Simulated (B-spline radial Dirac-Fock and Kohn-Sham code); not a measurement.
Level of theory: Dirac-Fock orbitals of the configuration average with a finite nucleus; a radial finite-basis atomic code.

**Question.** This computed X-ray form factor belongs to an atom or ion in its tabulated ground configuration. Which?

| sin θ/λ (Å⁻¹) | f₀ |
| --- | --- |
| 0.05 | 26.992 |
| 0.35 | 26.602 |
| 0.4 | 26.482 |
| 0.45 | 26.346 |
| 0.6 | 25.853 |
| 0.7 | 25.455 |
| 1.1 | 23.397 |
| 2 | 17.333 |
| 6 | 4.976 |

**Answer.** Ac⁶²⁺, with 27 electrons in [Ar] 3d9. f₀ tends to the number of electrons as s goes to zero, which the first rows give only roughly, and the rate of fall reflects the nuclear charge, 89.

**Question.** This computed X-ray form factor belongs to an atom or ion in its tabulated ground configuration. Which?

| sin θ/λ (Å⁻¹) | f₀ |
| --- | --- |
| 0.25 | 75.684 |
| 0.35 | 67.181 |
| 0.7 | 47.313 |
| 0.8 | 43.387 |
| 1.2 | 31.857 |
| 1.8 | 21.016 |
| 4 | 9.372 |
| 5 | 6.797 |
| 6 | 5.387 |

**Answer.** Am, with 95 electrons in [Rn] 5f7 7s2. f₀ tends to the number of electrons as s goes to zero, which the first rows give only roughly, and the rate of fall reflects the nuclear charge, 95.
